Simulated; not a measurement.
Reaction (redistribution): `F[SiH2]N[SiH2]Cl` + `C[CH2][GeH2][SiH3]` → `F[SiH2][GeH2][SiH3]` + `CCN[SiH2]Cl`

Gas-phase electronic energies from the program, PBE0-D4/def2-TZVP geometries. CCSD(T)/CBS is the MP2 limit (def2-TZVPP, def2-QZVPP) plus CCSD(T) − MP2 in def2-TZVPP, frozen cores. For Ge outer-core shells are correlated without core-valence functions, which leaves a few kJ/mol of doubt a bond. Scalar relativity is left out up to krypton. One conformer a species, not always the lowest.

`F[SiH2]N[SiH2]Cl`:

```xyz
10

F    -2.501    0.559   -0.080
Si   -1.045    1.149    0.213
N     0.080   -0.071    0.637
Si    1.132   -0.949   -0.397
Cl    0.355   -2.767   -0.969
H    -0.573    1.792   -1.030
H    -1.203    2.085    1.348
H     0.028   -0.406    1.590
H     2.396   -1.249    0.308
H     1.332   -0.145   -1.621
```

`C[CH2][GeH2][SiH3]`:

Z-matrix (Å, degrees):
```
C
C 1 1.521
H 1 1.093 2 111.5
H 1 1.093 2 111.7 3 -120.0
H 1 1.094 2 111.4 3 120.0
Ge 2 1.967 1 113.1 3 59.3
H 2 1.093 1 110.9 3 -179.6
H 2 1.093 1 110.8 3 -61.4
Si 6 2.383 2 111.3 1 61.7
H 6 1.543 2 110.0 1 -176.9
H 6 1.544 2 109.1 1 -59.1
H 9 1.489 6 110.0 2 59.8
H 9 1.488 6 110.7 2 -59.6
H 9 1.487 6 111.1 2 179.9
```

`F[SiH2][GeH2][SiH3]`:

```xyz
11

F     1.336    1.416   -1.757
Si   -0.216    1.003   -1.706
Ge   -0.475   -0.836   -0.219
Si    0.546   -0.390    1.883
H    -0.980    2.183   -1.223
H    -0.641    0.678   -3.092
H    -1.985   -1.079   -0.027
H     0.127   -2.107   -0.844
H     2.010   -0.212    1.701
H    -0.027    0.856    2.456
H     0.306   -1.512    2.829
```

`CCN[SiH2]Cl`:

Z-matrix (Å, degrees):
```
C
C 1 1.519
H 1 1.092 2 110.9
H 1 1.094 2 110.8 3 -119.8
H 1 1.093 2 110.8 3 120.6
N 2 1.453 1 113.9 3 59.8
H 2 1.095 1 109.7 3 -61.0
H 2 1.096 1 109.9 3 -177.3
Si 6 1.696 2 124.5 1 -95.7
H 6 1.009 2 113.5 1 61.1
Cl 9 2.077 6 115.2 2 70.6
H 9 1.479 6 108.2 2 -170.8
H 9 1.480 6 108.8 2 -46.7
```

```tsv
species	HF/CBS(def2) energy (Eh)
`F[SiH2]N[SiH2]Cl`	-1194.50647
`C[CH2][GeH2][SiH3]`	-2445.95608
`F[SiH2][GeH2][SiH3]`	-2756.95106
`CCN[SiH2]Cl`	-883.46745
```

(1) Work out ΔE.

Largest T1 diagnostic among the species: 0.012.

Answers

(1) ΔE = (-2756.95106) + (-883.46745) − (-1194.50647) − (-2445.95608) = 0.04404 Eh = +27.6 kcal/mol. CCSD(T)/CBS gives +27.1 kcal/mol.

From PBE to PBE0 (25 % exact exchange), in def2-TZVPP and without D4, ΔE moves by +1.5 kcal/mol.

Wall times of runs on species here (10 to 14 atoms): PBE0-D4/def2-TZVPP single point (4 runs), 1.8 to 3.2 s each on 2 to 4 threads, plus one NVIDIA H100 GPU for one of the runs; MP2/def2-QZVPP single point (4 runs), 10 to 30 s each on 2 to 4 threads, plus one NVIDIA H100 GPU for one of the runs; PBE0-D4/def2-TZVP relaxation (4 runs), 8 to 38 s each on 2 to 4 threads, plus one NVIDIA H100 GPU for one of the runs; CCSD(T)/def2-TZVPP single point (4 runs), 4.2 s to 2.5 min each on 2 to 4 threads, plus one NVIDIA H100 GPU for one of the runs; PBE0-D4/def2-TZVP vibrational analysis (2 runs), 1.9 to 3 min each on 4 threads. They ran on various AMD EPYC and Intel Xeon processors (where recorded). Some hosts and some GPUs were shared with other jobs. The program was a development build.
